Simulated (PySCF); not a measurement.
Structure with atom numbers: `[CH2:1]=[CH:2][C:3]#[C:4][GaH2:5]`; H(Xn) means a hydrogen on atom n. Ha(C1) is cis to C3; Hb(C1) is trans to C3.

Geometry: PBE0-D3(BJ)/def2-SVP; GIAO shifts from PySCF 2.14.0 with density-fitted response routines, gas phase, non-relativistic, averaged over equivalent atoms.

At PBE0/aug-cc-pVDZ (173 basis functions, 17 s wall time on 1 thread of an Arm Neoverse V2, shared host):
```json
{"atoms": "C1", "δ (ppm)": "133.7"}
{"atoms": "C2", "δ (ppm)": "119.3"}
{"atoms": "C3", "δ (ppm)": "111.5"}
{"atoms": "C4", "δ (ppm)": "103.8"}
{"atoms": "Ga5", "δ (ppm)": "402.3"}
{"atoms": "H(C2)", "δ (ppm)": "6.35"}
{"atoms": "Ha(C1)", "δ (ppm)": "6.31"}
{"atoms": "Hb(C1)", "δ (ppm)": "6.10"}
{"atoms": "H(Ga5)", "δ (ppm)": "6.06"}
```

References, each an isolated molecule treated in the same way: $^{13}$C (σ = 195.12 ppm), $^{1}$H (σ = 31.39 ppm) vs TMS; $^{71}$Ga (σ = 1874.99 ppm) vs GaH4-.

**Question.** Predict the values at PBE0/pcSseg-2 on the same geometry.

**Answer.** 
```csv
atoms,δ at PBE0/pcSseg-2,change
C1,145.6,+11.9
C2,129.4,+10.1
C3,124.1,+12.6
C4,115.9,+12.1
Ga5,450.8,+48.5
H(C2),6.24,-0.11
Ha(C1),6.24,-0.07
Hb(C1),6.00,-0.10
H(Ga5),5.74,-0.32
```

Scale: $^{13}$C (σref 184.13) and $^{1}$H (σref 31.25) against TMS; GaH4- for $^{71}$Ga (σref 1717.71) (reference shieldings calculated alike).

The largest change is at Ga5 (Ga bonded to C, 2 H). Cost: 277 basis functions, 30 s wall time on 1 thread of an Arm Neoverse V2, shared host. The order of the carbon signals is the same at both levels.

Relativistic effects, spin–orbit coupling among them, are left out; they matter for Ga and for the light atoms bonded to it.
